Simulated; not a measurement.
Results of a calculation; reference values are marked as such.
The rutherfordium ion Rf10+, 94 electrons, occupied as [Rn] 5f8 (the NIST ground configuration). Code: a radial shooting solver on a logarithmic mesh with Libxc functionals. Model: Dirac Kohn-Sham, LDA (Slater exchange, Perdew-Wang correlation), spin-unpolarised, spherical densities, finite nucleus; open shells fill j = l - 1/2 first; Fermi nuclear charge, rms radius 5.95 fm (estimated from 0.836 A^(1/3) + 0.57 fm).

Unscreened Slater integrals over Kohn-Sham orbitals (cm^-1). Large and small components are both included.

F0(6p3/2,6p3/2): 153800
F2(6p3/2,6p3/2): 85105
F0(6p3/2,5f7/2): 177840
F2(6p3/2,5f7/2): 74459
G2(6p3/2,5f7/2): 35265
G4(6p3/2,5f7/2): 28753
F0(6p3/2,5f5/2): 178560
F2(6p3/2,5f5/2): 73618
G2(6p3/2,5f5/2): 33616
G4(6p3/2,5f5/2): 27634
F0(6p3/2,6p1/2): 163160
G2(6p3/2,6p1/2): 81181
F0(5f7/2,5f7/2): 239170
F2(5f7/2,5f7/2): 122910
F4(5f7/2,5f7/2): 82180
F6(5f7/2,5f7/2): 61138
F0(5f7/2,5f5/2): 241310
F2(5f7/2,5f5/2): 123900
F4(5f7/2,5f5/2): 82835
G2(5f7/2,5f5/2): 123610
G4(5f7/2,5f5/2): 82673
G6(5f7/2,5f5/2): 61510
F0(5f7/2,6p1/2): 196660
G4(5f7/2,6p1/2): 43250
F0(5f5/2,5f5/2): 243530
F2(5f5/2,5f5/2): 125010
F4(5f5/2,5f5/2): 83592
F0(5f5/2,6p1/2): 197660
G2(5f5/2,6p1/2): 54267
F0(6p1/2,6p1/2): 175810

Time and hardware: the calculation behind this took 0.24 s (wall time) on one thread of Arm Neoverse N1. The host was shared, so the time is rough.
